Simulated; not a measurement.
Here is a job for the program.
Input:
```yaml
crystal:
  periodic: [false, false, false]
  atoms:
    - {symbol: Cl, position_ang: [-0.00000000, -0.00000000, -2.27968828]}
    - {symbol: I, position_ang: [0.00000000, 0.00000000, 0.73122077]}
basis:
  gaussian:
    orbitals: STO-3G
hamiltonian:
  xc: hf
total_charge: -1
magnetization: {spin_polarized: true, initial_magnetization: 1}
```

Q: What is the computed <S^2> (HF/STO-3G run with an electronic-structure code)?

A: 0.750

Q: Predict the total energy from HF/STO-3G.

A: -7305.2071 Eh

Q: What number of basis functions does HF/STO-3G give?

A: 36

A gas-phase anion may not be bound at this level; its values then depend on the basis.
